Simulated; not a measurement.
Problem. Successive ionisation energies (eV) of one element, from differences of total energies of ions in their ground configurations, starting at charge 44: 2224.6, 2304.1, 2384.7, 2466.3, 2549.0, 2658.5, 2744.2, 2830.9, 2918.6, 3007.4, 3097.1, 3512.4, 3594.5, 3677.1, 3760.3, 3844.1, 3928.4, 4111.1, 4198.9, 4287.1, 4376.0, 4718.1. Calculated with a radial shooting solver on a logarithmic mesh with Libxc functionals: Dirac Kohn-Sham, relativistic LDA (MacDonald-Vosko exchange, VWN5 correlation), spin-unpolarised, spherical densities, finite nucleus; open shells fill j = l - 1/2 first; Fermi nuclear charge, rms radius 5.89 fm (estimated from 0.836 A^(1/3) + 0.57 fm). Which element is it?

Solution. Mendelevium (Z = 101). The first species listed is Md44+ in [Kr] 4d10 4f11, the last Md65+ in [Kr].

Timing: 23 timed runs behind this took 0.08 to 0.11 s of wall time each (median 0.09 s), on one thread (processor not recorded).
